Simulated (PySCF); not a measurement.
## Field gradients at the hydrogen positions

Compound: C7H10FNSi.
Geometry (GFN2-xTB, Å), atoms numbered from 1 in this order:
```
atom  x, y, z in Å
C1     2.545    0.192   -0.779
C2     1.353   -0.011    0.147
C3     0.387   -1.064   -0.407
C4    -0.928   -0.993    0.389
C5    -1.963   -1.767   -0.251
N6    -2.776   -2.372   -0.779
C7    -1.303    0.465    0.525
C8    -2.551    0.877    0.653
F9    -2.835    2.187    0.780
Si10   0.255    1.532    0.431
H11    3.241    0.909   -0.350
H12    2.221    0.569   -1.746
H13    3.076   -0.746   -0.940
H14    1.733   -0.372    1.109
H15    0.175   -0.844   -1.457
H16    0.812   -2.069   -0.355
H17   -0.765   -1.409    1.392
H18   -3.447    0.270    0.675
H19    0.226    2.428   -0.724
H20    0.538    2.229    1.684
```

Level: PBE0/pcSseg-1 (PySCF, non-relativistic); Q(2H) = 0.00286 b; rigid geometry, the same for H and D, with no vibrational averaging.

Problem. Rank these positions by the coupling χzz of a deuteron there, largest first.
A. H14 (methine hydrogen)
B. H12 (methyl hydrogen)
C. H20 (Si–H hydrogen)
D. H17 (methine hydrogen)

Solution. B (210 kHz), A (202 kHz), D (192 kHz), C (110 kHz).

Problem. Give the electric field gradient Vzz (the principal value of largest size), its asymmetry and the 2H coupling at each hydrogen.

Solution. 
| atom | bonded to | bond length (Å) | Vzz (au) | η | χzz (kHz) |
| --- | --- | --- | --- | --- | --- |
| H11 | C1 | 1.087 | 0.3153 | 0.02 | 212 |
| H12 | C1 | 1.088 | 0.3128 | 0.02 | 210 |
| H13 | C1 | 1.089 | 0.3110 | 0.02 | 209 |
| H14 | C2 | 1.096 | 0.3010 | 0.04 | 202 |
| H15 | C3 | 1.093 | 0.2962 | 0.03 | 199 |
| H16 | C3 | 1.092 | 0.3016 | 0.03 | 203 |
| H17 | C4 | 1.099 | 0.2863 | 0.04 | 192 |
| H18 | C8 | 1.083 | 0.3095 | 0.10 | 208 |
| H19 | Si10 | 1.462 | 0.1637 | 0.00 | 110 |
| H20 | Si10 | 1.462 | 0.1639 | 0.01 | 110 |

Problem. Average by the element that carries the hydrogen.

Solution. on C: 204 kHz over 8 positions, mean bond length 1.091 Å; on Si: 110 kHz over 2 positions, mean bond length 1.462 Å.

Problem. How does χzz go with the bond length over the 8 C–H bonds?

Solution. A straight-line fit has a slope of -11.1 kHz for each 0.01 Å, with a correlation coefficient of -0.85, over lengths from 1.083 to 1.099 Å. The longer bonds have the smaller couplings here.

Problem. Give the 2H NMR doublet splittings at H12 for a magnetic field along the z, y and x axes of the gradient: 3χ/2, 3χ(1 + η)/4, 3χ(1 − η)/4.

Solution. With |χ| = 210.2 kHz and η = 0.024: 315, 161 and 154 kHz, to first order and without motion.

Geometry: GFN2-xTB, one conformer, isolated molecule. GFN2-xTB bond lengths can be off by several hundredths of an ångström, more for odd bonds, and the gradients follow them. With a basis this small, the couplings can be 20 % off.

Time and hardware: the PBE0/pcSseg-1 NMR shielding run behind this (20 atoms in its input) took 59 s (wall time) on one thread of Arm Neoverse V2, with a peak memory of 1.1 GiB. The host was shared, so the time is rough.
